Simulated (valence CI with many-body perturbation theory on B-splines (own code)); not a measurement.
# E1 transitions of Mt6+

Computed by valence CI with perturbative core correlation (CI+MBPT): three valence electrons over a frozen Dirac-Fock core [Rn] 5f14, radial functions for each j: 7 s, 7 p, 8 d, 6 f, 4 g, 1 h, with the one-electron correlation potential Σ1 (screened to all orders), the two-electron term Σ2, the three-electron term Σ3, Breit, model QED; selected single and double excitations, second order for the rest (own B-spline code, finite nucleus).

No measured levels were compared; by estimate terms of the open shell hold to 2 to 4 % of their energy, and close levels can change places; different configurations can be misplaced against each other by 1,000 to 8,000 cm⁻¹. The list stops below the first excitations out of the core. The start configuration was taken from a lighter ion of the sequence.

Lines 201 to 250 of 562 in falling wavelength, among levels below 260180 cm⁻¹, chosen from the strongest by gf and those to the six lowest levels. Wavelengths and rates use the calculated energies, so an error of 2000 cm⁻¹ moves a line at 697.3 Å by 1.4 % and its rate by three times that or more. Electric multipoles are in the length gauge, E1 and E2 with the static RPA response of the core. Weak lines are less certain than strong ones. Lines between different terms over intervals too small for the method are left out, as are lines whose strength nearly cancels. Where a level lies close to another of its J and parity, the split of strength between their lines is uncertain. The highest levels of a list are the least certain.

Levels are named by their leading jj configuration (3d3/2^4 stands for four electrons in 3d with j = 3/2), which in mixed levels can hold well under half, so a name can repeat and another be missing. Letters in brackets count levels of one name in rising energy.

```
λ vac (Å)                          Upper                       Lower   A (s⁻¹)  S (a.u.) with core polarisation  S without
    697.3      (6d3/2^2 7p3/2) J=3/2 [a]   (6d3/2 6d5/2^2) J=3/2 [b]  9.29e+07                         6.22e-02   8.56e-02
    696.3          (6d3/2^2 7p1/2) J=1/2       (6d3/2^2 6d5/2) J=3/2  8.79e+07                         2.93e-02   4.30e-02
    691.2         (6d3/2 7s 7p1/2) J=1/2          (6d3/2^2 7s) J=1/2  9.81e+08                         3.20e-01   4.37e-01
    690.9          (6d3/2^2 7p3/2) J=5/2          (6d3/2^2 7s) J=5/2  1.04e+09                         1.02e+00   1.32e+00
    690.9  (6d3/2 6d5/2 7p3/2) J=3/2 [a]  (6d3/2 6d5/2 7s) J=3/2 [a]  1.42e+08                         9.28e-02   1.26e-01
    689.5          (6d5/2^2 7p1/2) J=7/2   (6d3/2 6d5/2^2) J=7/2 [b]  3.64e+08                         4.71e-01   6.76e-01
    688.2  (6d3/2 6d5/2 7p3/2) J=7/2 [a]  (6d3/2 6d5/2 7s) J=5/2 [a]  1.97e+09                         2.54e+00   3.34e+00
    686.9  (6d3/2 6d5/2 7p3/2) J=3/2 [b]  (6d3/2 6d5/2 7s) J=5/2 [b]  2.56e+08                         1.64e-01   2.30e-01
    685.9          (6d3/2^2 7p3/2) J=7/2          (6d3/2^2 7s) J=5/2  3.61e+09                         4.61e+00   6.00e+00
    685.5  (6d3/2 6d5/2 7p3/2) J=5/2 [a]  (6d3/2 6d5/2 7s) J=5/2 [a]  1.48e+09                         1.41e+00   1.85e+00
    685.0  (6d3/2 6d5/2 7p3/2) J=7/2 [b]      (6d3/2 6d5/2 7s) J=9/2  3.41e+08                         4.33e-01   5.85e-01
    684.8  (6d3/2 6d5/2 7p1/2) J=7/2 [b]   (6d3/2^2 6d5/2) J=5/2 [b]  1.14e+09                         1.45e+00   1.98e+00
    683.7     (6d3/2 7s 7p1/2) J=3/2 [b]          (6d3/2^2 7s) J=1/2  3.21e+08                         2.03e-01   2.50e-01
    683.1  (6d3/2 6d5/2 7p3/2) J=5/2 [c]  (6d3/2 6d5/2 7s) J=7/2 [b]  4.57e+08                         4.32e-01   5.88e-01
    682.7          (6d5/2^2 7p1/2) J=3/2          (6d3/2^2 7s) J=3/2  8.50e+07                         5.34e-02   6.59e-02
    681.5  (6d3/2 6d5/2 7p3/2) J=5/2 [b]  (6d3/2 6d5/2 7s) J=5/2 [b]  5.13e+08                         4.81e-01   6.41e-01
    681.0  (6d3/2 6d5/2 7p1/2) J=7/2 [a]       (6d3/2^2 6d5/2) J=9/2  8.03e+08                         1.00e+00   1.42e+00
    681.0          (6d3/2^2 7p1/2) J=5/2             (6d3/2^3) J=3/2  8.27e+08                         7.74e-01   1.08e+00
    680.8  (6d3/2 6d5/2 7p3/2) J=7/2 [c]  (6d3/2 6d5/2 7s) J=5/2 [b]  2.24e+08                         2.80e-01   3.63e-01
    680.3  (6d3/2 6d5/2 7p1/2) J=3/2 [b]   (6d3/2^2 6d5/2) J=5/2 [b]  1.26e+09                         7.86e-01   1.08e+00
    679.8          (6d5/2^2 7p1/2) J=5/2          (6d3/2^2 7s) J=3/2  3.33e+08                         3.10e-01   4.08e-01
    679.7          (6d5/2^2 7p1/2) J=1/2   (6d3/2 6d5/2^2) J=3/2 [c]  8.66e+08                         2.68e-01   3.82e-01
    679.4          (6d5/2^2 7p1/2) J=9/2   (6d3/2 6d5/2^2) J=7/2 [b]  5.15e+07                         7.96e-02   1.03e-01
    677.2  (6d3/2 6d5/2 7p3/2) J=3/2 [c]  (6d3/2 6d5/2 7s) J=3/2 [b]  3.07e+09                         1.88e+00   2.49e+00
    676.2  (6d3/2 6d5/2 7p3/2) J=3/2 [a]  (6d3/2 6d5/2 7s) J=5/2 [a]  2.54e+09                         1.55e+00   2.06e+00
    676.0  (6d3/2 6d5/2 7p3/2) J=5/2 [d]  (6d3/2 6d5/2 7s) J=7/2 [b]  1.33e+09                         1.22e+00   1.54e+00
    673.7  (6d3/2 6d5/2 7p3/2) J=1/2 [a]  (6d3/2 6d5/2 7s) J=3/2 [a]  2.51e+09                         7.57e-01   1.01e+00
    673.5  (6d3/2 6d5/2 7p3/2) J=5/2 [a]             (6d5/2^3) J=5/2  3.39e+08                         3.07e-01   4.07e-01
    673.1  (6d3/2 6d5/2 7p1/2) J=7/2 [a]       (6d3/2^2 6d5/2) J=7/2  5.19e+08                         6.25e-01   8.82e-01
    672.3  (6d3/2 6d5/2 7p3/2) J=5/2 [d]  (6d3/2 6d5/2 7s) J=3/2 [b]  3.55e+08                         3.20e-01   4.14e-01
    671.1         (6d5/2 7s 7p1/2) J=5/2  (6d3/2 6d5/2 7s) J=3/2 [a]  1.45e+08                         1.30e-01   1.50e-01
    670.7          (6d5/2^2 7p1/2) J=5/2   (6d3/2 6d5/2^2) J=7/2 [b]  1.37e+09                         1.23e+00   1.73e+00
    670.3         (6d5/2 7s 7p1/2) J=7/2  (6d3/2 6d5/2 7s) J=7/2 [b]  1.72e+08                         2.05e-01   2.68e-01
    670.0  (6d3/2 6d5/2 7p3/2) J=1/2 [b]  (6d3/2 6d5/2 7s) J=3/2 [b]  1.65e+09                         4.89e-01   6.45e-01
    669.1  (6d3/2 6d5/2 7p1/2) J=5/2 [a]       (6d3/2^2 6d5/2) J=7/2  2.60e+07                         2.31e-02   3.35e-02
    668.8          (6d5/2^2 7p1/2) J=7/2   (6d3/2 6d5/2^2) J=5/2 [b]  1.78e+08                         2.10e-01   2.86e-01
    667.5          (6d5/2^2 7p1/2) J=7/2   (6d3/2 6d5/2^2) J=5/2 [a]  1.13e+09                         1.32e+00   1.83e+00
    666.0          (6d5/2^2 7p1/2) J=1/2          (6d3/2^2 7s) J=1/2  3.95e+08                         1.15e-01   1.57e-01
    665.8     (6d3/2 6d5/2 7p3/2) J=11/2      (6d3/2 6d5/2 7s) J=9/2  6.06e+09                         1.06e+01   1.39e+01
    665.2      (6d3/2^2 7p3/2) J=3/2 [a]          (6d3/2^2 7s) J=3/2  2.42e+09                         1.41e+00   1.83e+00
    664.5  (6d3/2 6d5/2 7p3/2) J=3/2 [a]             (6d5/2^3) J=5/2  2.95e+08                         1.71e-01   2.21e-01
    663.7  (6d3/2 6d5/2 7p3/2) J=9/2 [a]  (6d3/2 6d5/2 7s) J=7/2 [a]  5.74e+09                         8.28e+00   1.09e+01
    663.3  (6d3/2 6d5/2 7p3/2) J=5/2 [c]  (6d3/2 6d5/2 7s) J=5/2 [b]  2.82e+08                         2.44e-01   3.31e-01
    662.9  (6d3/2 6d5/2 7p3/2) J=7/2 [b]  (6d3/2 6d5/2 7s) J=5/2 [a]  9.05e+08                         1.04e+00   1.40e+00
    662.3  (6d3/2 6d5/2 7p3/2) J=7/2 [c]      (6d3/2 6d5/2 7s) J=9/2  2.22e+08                         2.54e-01   3.07e-01
    662.0  (6d3/2 6d5/2 7p3/2) J=9/2 [b]      (6d3/2 6d5/2 7s) J=9/2  3.00e+09                         4.30e+00   5.67e+00
    661.3  (6d3/2 6d5/2 7p3/2) J=3/2 [c]  (6d3/2 6d5/2 7s) J=5/2 [b]  6.39e+08                         3.65e-01   4.65e-01
    660.8  (6d3/2 6d5/2 7p3/2) J=7/2 [a]  (6d3/2 6d5/2 7s) J=7/2 [a]  2.19e+09                         2.50e+00   3.28e+00
    660.4  (6d3/2 6d5/2 7p3/2) J=3/2 [b]  (6d3/2 6d5/2 7s) J=3/2 [a]  2.90e+09                         1.65e+00   2.18e+00
    660.2          (6d3/2^2 7p3/2) J=1/2          (6d3/2^2 7s) J=3/2  3.31e+09                         9.39e-01   1.22e+00
```

Time and hardware: the calculation behind this took 98 s of wall time on one thread of Arm Neoverse V1. The host was shared with other jobs.
